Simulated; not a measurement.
All-electron atom: Cs12+ in [Kr] 4d7. Calculated with a radial shooting solver on a logarithmic mesh with Libxc functionals: scalar-relativistic Kohn-Sham, r2SCAN, spin-unpolarised, spherical densities, finite nucleus; meta-GGA in the generalised Kohn-Sham scheme; Fermi nuclear charge, rms radius 4.8041 fm.

X-ray form factor f0, the Fourier transform of the density (f0(0) = 43):

sin(theta)/lambda (1/angstrom)  f0 (electrons)
0.05                                    42.798
0.1                                     42.203
0.15                                    41.245
0.2                                     39.974
0.25                                    38.448
0.3                                     36.737
0.4                                     33.033
0.5                                     29.361
0.6                                     26.063
0.8                                     21.084
1                                       17.908
1.25                                    15.139
1.5                                     12.766
2                                        8.816

The run behind this took 0.14 s of wall time on one thread (processor not recorded).
